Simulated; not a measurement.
Results of a calculation; reference values are marked as such.
Species: No3+. Configuration: [Rn] 5f13. Level of theory: scalar-relativistic Kohn-Sham, BLYP, spin-polarised, spherical densities, finite nucleus; open shells are filled with parallel spins first (spin-orbit coupling, left out, can overturn this in heavy ions); Fermi nuclear charge, rms radius 5.9 fm (estimated from 0.836 A^(1/3) + 0.57 fm) (a radial shooting solver on a logarithmic mesh with Libxc functionals).

Normalised radial functions P(r) = r R(r), r in bohr:

r	6p up	5f up
0.001179	0.0044	0.0000
0.001584	0.0070	0.0000
0.002113	0.0109	0.0000
0.002841	0.0170	0.0000
0.00379	0.0261	0.0000
0.005095	0.0400	0.0000
0.006795	0.0594	0.0001
0.009063	0.0856	0.0002
0.01219	0.1192	0.0006
0.01625	0.1541	0.0015
0.02185	0.1808	0.0042
0.02914	0.1776	0.0108
0.03918	0.1186	0.0270
0.05226	-0.0054	0.0621
0.07026	-0.1658	0.1337
0.09371	-0.2510	0.2519
0.125	-0.1455	0.4109
0.168	0.1467	0.5545
0.2241	0.3465	0.5519
0.3013	0.1500	0.2781
0.4019	-0.3162	-0.2358
0.5404	-0.4902	-0.7905
0.7207	-0.0398	-1.0707
0.969	0.6499	-0.9995
1.292	0.9639	-0.7254
1.724	0.8037	-0.4285
2.318	0.4294	-0.2006
3.091	0.1500	-0.0739
4.156	0.0288	-0.0179

6p up: eigenvalue -54.653 eV, 4 radial nodes at r = 0.0517, 0.147, 0.332, 0.733 bohr, <r> = 1.51 bohr, 90 % of the charge inside 2.17 bohr. 5f up: eigenvalue -36.788 eV, 1 radial node at r = 0.356 bohr, <r> = 1.01 bohr, 90 % of the charge inside 1.59 bohr.

The run behind this took 0.46 s of wall time on one thread (processor not recorded).
